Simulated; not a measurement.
Consider the homolysis of the B–O bond: `COB(S)S` → `S[B]S`• + `C[O]`•.

Gas-phase electronic energies from the program, PBE0-D4/def2-TZVP geometries. CCSD(T)/CBS adds triple-zeta CCSD(T) − MP2 to the extrapolated MP2 energy (def2 sets, frozen cores). This one scheme is used for every species. Functionals use def2-TZVPP. No spin–orbit coupling; open shells (•) take unrestricted orbitals. One conformer a species, not always the lowest.

CCSD(T)/CBS gives +570.9 kJ/mol.

Task: Another level gave +549.1 kJ/mol. Which?
A. CAM-B3LYP/def2-TZVPP
B. CCSD(T)/def2-TZVPP
C. PBE0-D4/def2-TZVPP
D. CAM-B3LYP-D4/def2-TZVPP

Result: D. CAM-B3LYP-D4 549.1, CAM-B3LYP 540.8, CCSD(T)/def2-TZVPP 558.5, PBE0-D4 536.1 kJ/mol.

Largest T1 diagnostic among the species: 0.019.

The D4 term adds +15.0 kJ/mol with B3LYP and +8.1 kJ/mol with PBE0; it sums over pairs of atoms, weighted by their polarisabilities, and B3LYP, whose exchange is more repulsive, gets the larger term. From PBE to PBE0 (25 % exact exchange), in def2-TZVPP and without D4, ΔE moves by +4.7 kJ/mol.

CCSD(T)/CBS has its own doubt, a few kJ/mol and more with outer-core shells, so smaller differences from it don't rank the levels.

B3LYP here is the variant with VWN-RPA as its local correlation; programs differ in this.

Wall-clock times of runs on species here (5 to 10 atoms): PBE0-D4/def2-TZVPP single point (3 runs), 1.9 to 3.7 s each on 2 to 4 threads; CCSD(T)/def2-TZVPP single point (3 runs), 9.5 to 67 s each on 2 to 4 threads, plus one NVIDIA H100 GPU for one of the runs. They ran on AMD EPYC 7R13 or Intel Xeon Platinum 8488C (where recorded). Some hosts and some GPUs were shared with other jobs. The program was a development build.
